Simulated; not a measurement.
Exchange energies: the exact (Fock) value of the Kohn-Sham orbitals and density-functional approximations, as 100 (|E| - |E exact|)/|E exact|, negative where the magnitude is too small. Species: Zn2+ [Ar] 3d10; Mg10+ [He]. Calculated with a radial shooting solver on a logarithmic mesh with Libxc functionals: non-relativistic Kohn-Sham, PBE, spin-polarised, spherical densities, point nucleus. Every spin shell is full or empty, so the densities are truly spherical. Functionals are evaluated on that one density, not self-consistently.

functional,Zn2+,Mg10+
exact (hartree),-69.1549,-7.26512
LDA,-5.77,-14.16
WC,-0.83,-3.92
SOGGA,-2.48,-6.45
EV93,+0.46,+3.88
APBE,+0.72,-0.40
SCAN,+0.40,+0.07
r2SCAN,+0.16,+0.07
MS2,-0.16,+0.10
TASK,-2.46,+0.07
MVS,+0.18,+0.08

Timing: of two timed runs behind this, the shorter took 0.04 s of wall time and the longer 0.12 s, on one thread (processor not recorded).
